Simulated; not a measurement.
A set of 12 reactions (ligand exchange), with CCSD(T)/CBS values in kJ/mol:

```csv
reaction,ΔE
`BC1=CC1F` + `[SiH3][GaH][SH]` → `B[S][GaH][SiH3]` + `FC1C=C1`,-43.7
`B[Se][SiH2]F` + `C=CN[SiH3]` → `BN([SiH3])C=C` + `F[SiH2][SeH]`,-50.7
`[BH2][SnH2][CH2]Cl` + `O[SiH3]` → `BO[SiH3]` + `Cl[CH2][SnH3]`,-134.4
`CN([SiH2]O)[SiH2]Cl` + `C[SiH2]N` → `C[SiH2]N[SiH2]O` + `CN[SiH2]Cl`,-12.6
`CC[Si]Cl` + CH₃SH → `CS[Si]Cl` + `CC`,-120.6
`BB[SiH2]O` + `C[SiH](O)F` → `BBO[SiH](C)F` + `O[SiH3]`,-105.6
`C#C[SiH2][AlH2]` + `N=C=O` → `O=C=[N][AlH2]` + `C#C[SiH3]`,-148.8
`OB(O)S` + CH₃OH → `COB(O)O` + H₂S,-74.0
`B[CH2][GaH][CH3]` + `C=N` → `C=[N][GaH][CH3]` + `BC`,-1.0
`N[Si](O)(Cl)[SbH2]` + HCl → `N[Si](O)(Cl)Cl` + `[SbH3]`,-68.7
`B[CH2][AlH][GeH3]` + `N=C(F)S` → `B/N=C(/F)S` + `[CH3][AlH][GeH3]`,-69.1
`[CH3][W](=[O])(=[O])[F]` + NH₃ → `[CH3][W]([NH2])(=[O])=[O]` + H–F,40.6
```

Calculated with an electronic-structure code (gas phase, PBE0-D4/def2-TZVP geometries, no zero-point term in ΔE). CBS: MP2 limit from def2 TZ/QZ plus the TZ coupled-cluster correction, frozen cores. This one scheme is used for every species. DFT in def2-TZVPP. B3LYP here is the variant with VWN-RPA as its local correlation; programs differ in this. def2 core potentials past Kr. For Ga, Ge, Sb, Se, Sn, W outer-core shells are correlated without core-valence functions, which leaves a few kJ/mol of doubt a bond. Scalar relativity is left out up to krypton. One conformer a species, not always the lowest. Close contacts that the SMILES don't draw, and that count in the energies: Cl···B 2.10 Å in `[BH2][SnH2][CH2]Cl`; H···B 1.34 Å in `BB[SiH2]O`.

(1) Give the mean, mean absolute and largest difference (level minus CCSD(T)/CBS, kJ/mol) for: PBE-D4, PBE0-D4, B3LYP-D4, ωB97X-V, B2PLYP, PBE, PBE0, HF/def2-TZVPP, MP2/def2-TZVPP, SCS-MP2/def2-TZVPP, CCSD/def2-TZVPP, MP2/def2-QZVPP, HF/CBS(def2), CCSD/CBS(def2). (An estimate is asked.)

The largest T1 diagnostic in the set is 0.023, for `[CH3][W](=[O])(=[O])[F]` (customary mark 0.02).

CCSD(T)/CBS is a level of theory with its own doubt, and the functionals carry their triple-zeta basis error, so these figures describe this set and don't rank the functionals.

## Answers

(1) The program gave:
```tsv
level	mean	mean absolute	largest
PBE-D4	8.1	11.7	34.7
PBE0-D4	4.2	6.3	18.0
B3LYP-D4	-4.2	7.5	-20.0
ωB97X-V	-1.8	5.6	13.9
B2PLYP	-5.0	8.4	-18.0
PBE	7.3	12.4	32.7
PBE0	3.5	7.4	16.5
HF/def2-TZVPP	-20.1	25.8	-106.9
MP2/def2-TZVPP	-1.6	2.5	-10.6
SCS-MP2/def2-TZVPP	-5.0	6.0	-21.4
CCSD/def2-TZVPP	-4.4	6.1	-22.9
MP2/def2-QZVPP	-0.6	3.0	-10.5
HF/CBS(def2)	-20.3	26.4	-107.7
CCSD/CBS(def2)	-2.5	3.8	-15.1
```

Wall-clock times of runs on species here (2 to 14 atoms): PBE-D4/def2-TZVPP single point (47 runs), 0.2 to 5.5 s each on 2 to 4 threads, plus one NVIDIA H100 GPU for 3 of the runs; wB97X-V/def2-TZVPP single point (47 runs), 0.4 to 17 s each on 2 to 4 threads, plus one NVIDIA H100 GPU for 3 of the runs; MP2/def2-QZVPP single point (33 runs), 4.2 to 47 s each on 2 to 4 threads, plus one NVIDIA H100 GPU for 4 of the runs; PBE0-D4/def2-TZVP vibrational analysis (40 runs), 1.2 s to 4.1 min each on 2 to 4 threads, plus one NVIDIA H100 GPU for 3 of the runs. They ran on various AMD EPYC, Arm Neoverse and Intel Xeon processors (where recorded). Some hosts and some GPUs were shared, so the times are rough. The program was a development build.
